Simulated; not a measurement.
The numbers below are computed, except where a source is named.
All-electron atom: Cu III in [Ar] 3d9. Code: a radial shooting solver on a logarithmic mesh with Libxc functionals. Model: non-relativistic Kohn-Sham, HCTH/407, spin-unpolarised, spherical densities, point nucleus.

Local quantities along the radius. ELF = 1/(1 + alpha^2) is the electron localisation function; alpha = (tau - tau_W)/tau_unif compares the Pauli kinetic energy density with that of the uniform gas.

```
   r/bohr * ELF (the largest magnitude, 1, reaches the edge; | marks zero)
 0.001731 |                                                      *
 0.001952 |                                                      *
   0.0022 |                                                      *
 0.002481 |                                                      *
 0.002797 |                                                      *
 0.003154 |                                                      *
 0.003556 |                                                      *
 0.004042 |                                                      *
 0.004557 |                                                      *
 0.005138 |                                                      *
 0.005793 |                                                      *
 0.006531 |                                                      *
 0.007364 |                                                      *
 0.008303 |                                                      *
 0.009362 |                                                      *
  0.01056 |                                                      *
   0.0119 |                                                      *
  0.01342 |                                                      *
  0.01513 |                                                      *
   0.0172 |                                                      *
  0.01939 |                                                      *
  0.02186 |                                                      *
  0.02465 |                                                      *
  0.02779 |                                                     *
  0.03133 |                                                     *
  0.03533 |                                                    *
  0.03983 |                                                  *
  0.04491 |                                              *
  0.05063 |                                        *
  0.05709 |                               *
  0.06437 |                       *
  0.07258 |                 *
  0.08249 |               *
    0.093 |                *
   0.1049 |                     *
   0.1182 |                            *
   0.1333 |                                   *
   0.1503 |                                        *
   0.1695 |                                           *
   0.1911 |                                           *
   0.2154 |                                          *
   0.2429 |                                    *
   0.2739 |                          *
   0.3088 |               *
   0.3482 |          *
   0.3957 |            *
   0.4461 |                   *
    0.503 |                              *
   0.5672 |                                     *
   0.6395 |                                         *
    0.721 |                                          *
   0.8129 |                                         *
   0.9166 |                                      *
    1.033 |                                 *
    1.165 |                          *
    1.314 |                  *
    1.481 |            *
    1.684 |      *
    1.898 |   *
     2.14 | *
    2.413 |*
    2.721 |*
    3.068 *
    3.459 *
```

On this mesh the ELF has minima near r = 0.082, 0.35 bohr, which separate the shells, and maxima near 0.19 (0.81), 0.72 (0.77).

Timing: the calculation behind this needed 0.07 s on one thread of Arm Neoverse V2. The host was shared with other jobs, which can slow a run.
